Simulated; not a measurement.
Program: an electronic-structure code.

Input file:

```yaml
crystal:
  periodic: [false, false, false]
  atoms:
    - { symbol: C, position_ang: [0.5396, -1.798, 0.2083] }
    - { symbol: Te, position_ang: [1.1566, -0.0992, -0.9917] }
    - { symbol: C, position_ang: [-0.6629, 1.022, -0.6073] }
    - { symbol: F, position_ang: [-1.6634, 0.2406, -0.8372] }
    - { symbol: Cl, position_ang: [-0.6796, 2.4327, -1.6804] }
    - { symbol: Te, position_ang: [-0.6463, 1.6916, 1.4467] }
    - { symbol: H, position_ang: [-0.439, -2.1389, -0.2048] }
    - { symbol: H, position_ang: [0.3833, -1.4111, 1.24] }
    - { symbol: H, position_ang: [1.2587, -2.5402, 0.2077] }
    - { symbol: H, position_ang: [0.8361, 2.5495, 1.2216] }
basis:
  gaussian: { orbitals: def2-SVP }
hamiltonian:
  xc: hf
neb:
  order_check: false
  images: 0
  f_tol: 0.05
  max_iterations: 8
  final_atoms:
    - { symbol: C, position_ang: [0.5396, -1.798, 0.2083] }
    - { symbol: Te, position_ang: [1.1566, -0.0992, -0.9917] }
    - { symbol: C, position_ang: [1.33167, -1.26303, -2.8166] }
    - { symbol: F, position_ang: [2.03397, -2.31176, -2.54943] }
    - { symbol: Cl, position_ang: [2.1144, -0.2516, -4.04389] }
    - { symbol: Te, position_ang: [-0.64926, -1.79704, -3.49358] }
    - { symbol: H, position_ang: [-0.439, -2.1389, -0.2048] }
    - { symbol: H, position_ang: [0.3833, -1.4111, 1.24] }
    - { symbol: H, position_ang: [1.2587, -2.5402, 0.2077] }
    - { symbol: H, position_ang: [-1.12922, -0.14084, -3.59752] }
  initial_path:
    images:
      - { positions_ang: [[0.5396, -1.798, 0.2083], [1.1566, -0.0992, -0.9917], [-0.6629, 1.022, -0.6073], [-1.6634, 0.2406, -0.8372], [-0.6796, 2.4327, -1.6804], [-0.6463, 1.6916, 1.4467], [-0.439, -2.1389, -0.2048], [0.3833, -1.4111, 1.24], [1.2587, -2.5402, 0.2077], [0.8361, 2.5495, 1.2216]] }
      - { positions_ang: [[0.54716236, -1.79157549, 0.22646178], [1.19248289, -0.08285658, -0.94261394], [-0.65230981, 1.01442903, -0.63734164], [-1.62990119, 0.22117658, -0.9102356], [-0.64057128, 2.42690029, -1.707409], [-0.7329267, 1.67963075, 1.41194771], [-0.45157674, -1.94014666, 0.06122761], [0.66147269, -1.56179686, 1.21271541], [1.04550593, -2.57315274, 0.03615958], [0.74376186, 2.55639168, 1.25198809]] }
      - { positions_ang: [[0.55472472, -1.78515098, 0.24462355], [1.22836577, -0.06651315, -0.89352789], [-0.64171963, 1.00685806, -0.66738328], [-1.59640238, 0.20175317, -0.98327119], [-0.60154257, 2.42110057, -1.73441801], [-0.81955341, 1.66766151, 1.37719542], [-0.46415347, -1.74139331, 0.32725523], [0.93964537, -1.71249373, 1.18543082], [0.83231187, -2.60610548, -0.13538083], [0.65142372, 2.56328335, 1.28237617]] }
      - { positions_ang: [[0.56228708, -1.77872647, 0.26278533], [1.26424866, -0.05016973, -0.84444183], [-0.63112944, 0.99928709, -0.69742492], [-1.56290357, 0.18232975, -1.05630679], [-0.56251385, 2.41530086, -1.76142701], [-0.90618011, 1.65569226, 1.34244314], [-0.47673021, -1.54263997, 0.59328284], [1.21781806, -1.86319059, 1.15814623], [0.6191178, -2.63905821, -0.30692125], [0.55908558, 2.57017503, 1.31276426]] }
      - { positions_ang: [[0.55472472, -1.78515098, 0.24462355], [1.22836577, -0.06651315, -0.89352789], [0.02313704, 0.24518139, -1.40381661], [-0.36394571, -0.6490335, -1.55401452], [0.32979077, 1.52633391, -2.52224801], [-0.82054008, 0.50478151, -0.26956458], [-0.46415347, -1.74139331, 0.32725523], [0.93964537, -1.71249373, 1.18543082], [0.83231187, -2.60610548, -0.13538083], [-0.00368295, 1.66650335, -0.32399716]] }
      - { positions_ang: [[0.54716236, -1.79157549, 0.22646178], [1.19248289, -0.08285658, -0.94261394], [0.67740352, -0.5089243, -2.11020831], [0.83501214, -1.48039675, -2.05172226], [1.22209538, 0.63736695, -3.283069], [-0.73490004, -0.64612925, -1.88157229], [-0.45157674, -1.94014666, 0.06122761], [0.66147269, -1.56179686, 1.21271541], [1.04550593, -2.57315274, 0.03615958], [-0.56645147, 0.76283168, -1.96075858]] }
      - { positions_ang: [[0.5396, -1.798, 0.2083], [1.1566, -0.0992, -0.9917], [1.33167, -1.26303, -2.8166], [2.03397, -2.31176, -2.54943], [2.1144, -0.2516, -4.04389], [-0.64926, -1.79704, -3.49358], [-0.439, -2.1389, -0.2048], [0.3833, -1.4111, 1.24], [1.2587, -2.5402, 0.2077], [-1.12922, -0.14084, -3.59752]] }
```

Run as:

```bash
$ dft run input.yaml --threads 2 --pin off --max-ram 3072MiB --backend cpu --events-out ev --progress --plain --runs-dir out
```

Question: Does this input run?

Answer: The program refused the input.

```
Error: 2 input errors — fix all and re-run
  1. invalid value for `neb.images`: must be ≥ 1; got 0
  2. invalid value for `neb.initial_path`: its number of entries is 7 where neb.images is 0 — a listed band holds both endpoints and every movable image in path order, neb.images + 2 = 2 entries, and is never re-spaced: set neb.images to 5, or list 2 entries
```

Run time: the run behind this (10 atoms in its input) lasted 0.03 s of wall time on 2 threads of Arm Neoverse V1. The host was shared, so the time is rough. The program was a development build.
